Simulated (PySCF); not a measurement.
Cl6In2, singlet, at a GFN2-xTB geometry (such geometries of metal compounds can be far from the true shape) (all electrons, no relativity); B3LYP/STO-3G run with PySCF.

Input for PySCF:
```python
from pyscf import gto, scf, dft

mol = gto.M(
    atom='''
In    1.792136   -0.011525   -0.008296
In   -1.792136    0.011525    0.008296
Cl    0.011195    1.746321   -0.007711
Cl    2.778079   -0.008779    2.044979
Cl    2.758912   -0.026828   -2.070610
Cl   -0.011195   -1.746321    0.007711
Cl   -2.758912    0.026828    2.070610
Cl   -2.778079    0.008779   -2.044979
''',
    basis='sto-3g',
    charge=0,
    spin=0,
    verbose=4,
)

mf = dft.RKS(mol)
mf.xc = 'b3lyp'
mf.kernel()
```

The log (banner, timings and long lists left out):

```
PySCF version 2.14.0

[INPUT] verbose = 4
[INPUT] num. atoms = 8
[INPUT] num. electrons = 200
[INPUT] charge = 0
[INPUT] spin (= nelec alpha-beta = 2S) = 0
[INPUT] symmetry False subgroup None
[INPUT] Mole.unit = angstrom
[INPUT] Symbol           X                Y                Z      unit          X                Y                Z       unit  Magmom
[INPUT]  1 In     1.792136000000  -0.011525000000  -0.008296000000 AA    3.386646217974  -0.021779093586  -0.015677167929 Bohr   0.0
[INPUT]  2 In    -1.792136000000   0.011525000000   0.008296000000 AA   -3.386646217974   0.021779093586   0.015677167929 Bohr   0.0
[INPUT]  3 Cl     0.011195000000   1.746321000000  -0.007711000000 AA    0.021155483965   3.300068415577  -0.014571678147 Bohr   0.0
[INPUT]  4 Cl     2.778079000000  -0.008779000000   2.044979000000 AA    5.249808462406  -0.016589905648   3.864450240487 Bohr   0.0
[INPUT]  5 Cl     2.758912000000  -0.026828000000  -2.070610000000 AA    5.213588081776  -0.050697572470  -3.912885810786 Bohr   0.0
[INPUT]  6 Cl    -0.011195000000  -1.746321000000   0.007711000000 AA   -0.021155483965  -3.300068415577   0.014571678147 Bohr   0.0
[INPUT]  7 Cl    -2.758912000000   0.026828000000   2.070610000000 AA   -5.213588081776   0.050697572470   3.912885810786 Bohr   0.0
[INPUT]  8 Cl    -2.778079000000   0.008779000000  -2.044979000000 AA   -5.249808462406   0.016589905648  -3.864450240487 Bohr   0.0

nuclear repulsion = 2719.70416767759
number of shells = 52
number of NR pGTOs = 324
number of NR cGTOs = 108
basis = sto-3g
ecp = {}

******** <class 'pyscf.dft.rks.RKS'> ********
method = RKS
initial guess = minao
damping factor = 0
level_shift factor = 0
DIIS = <class 'pyscf.scf.diis.CDIIS'>
diis_start_cycle = 1
diis_space = 8
diis_damp = 0
SCF conv_tol = 1e-09
SCF conv_tol_grad = None
SCF max_cycles = 50
direct_scf = True
direct_scf_tol = 1e-13
XC library pyscf.dft.libxc version 7.1.2
    S. Lehtola, C. Steigemann, M. J. T. Oliveira, and M. A. L. Marques,  SoftwareX 7, 1–5 (2018)
XC functionals = b3lyp
    P. J. Stephens, F. J. Devlin, C. F. Chabalowski, and M. J. Frisch,  J. Phys. Chem. 98, 11623 (1994)
radial grids:
    Treutler-Ahlrichs [JCP 102, 346 (1995); DOI:10.1063/1.469408] (M4) radial grids

becke partition: Becke, JCP 88, 2547 (1988); DOI:10.1063/1.454033
pruning grids: <function nwchem_prune>
grids dens level: 3
symmetrized grids: False
atomic radii adjust function: <function treutler_atomic_radii_adjust>
small_rho_cutoff = 0
Set gradient conv threshold to 3.16228e-05
Initial guess from minao.
tot grids = 157032
init E= -14069.9746887167
  HOMO = -0.802124136988084  LUMO = -0.599513180972016  gap/eV = 5.51332
cycle= 1 E= -14101.3012407761  delta_E= -31.3  |g|= 0.373  |ddm|= 4.01
  HOMO = -0.234237170781902  LUMO = 0.0319241597802967  gap/eV = 7.24262
cycle= 2 E= -14101.3426073632  delta_E= -0.0414  |g|= 0.104  |ddm|= 1.06
  HOMO = -0.248060437704746  LUMO = 0.00840956179379171  gap/eV = 6.97890
cycle= 3 E= -14101.3472671555  delta_E= -0.00466  |g|= 0.0422  |ddm|= 0.388
  HOMO = -0.252030210194144  LUMO = 0.0132846872036249  gap/eV = 7.21959
cycle= 4 E= -14101.3483552423  delta_E= -0.00109  |g|= 0.00146  |ddm|= 0.122
  HOMO = -0.25186489588193  LUMO = 0.0131676269460793  gap/eV = 7.21190
cycle= 5 E= -14101.348356593  delta_E= -1.35e-06  |g|= 0.000507  |ddm|= 0.00628
  HOMO = -0.251943969923227  LUMO = 0.0131779153807142  gap/eV = 7.21433
cycle= 6 E= -14101.34835676  delta_E= -1.67e-07  |g|= 1.84e-05  |ddm|= 0.00157
  HOMO = -0.251943792464007  LUMO = 0.0131757515700444  gap/eV = 7.21427
cycle= 7 E= -14101.3483567601  delta_E= -6.18e-11  |g|= 8.35e-07  |ddm|= 4.14e-05
  HOMO = -0.251943717648372  LUMO = 0.0131755089784923  gap/eV = 7.21426
Extra cycle  E= -14101.3483567601  delta_E= -2.18e-11  |g|= 4.42e-07  |ddm|= 4.26e-06
converged SCF energy = -14101.3483567601
```
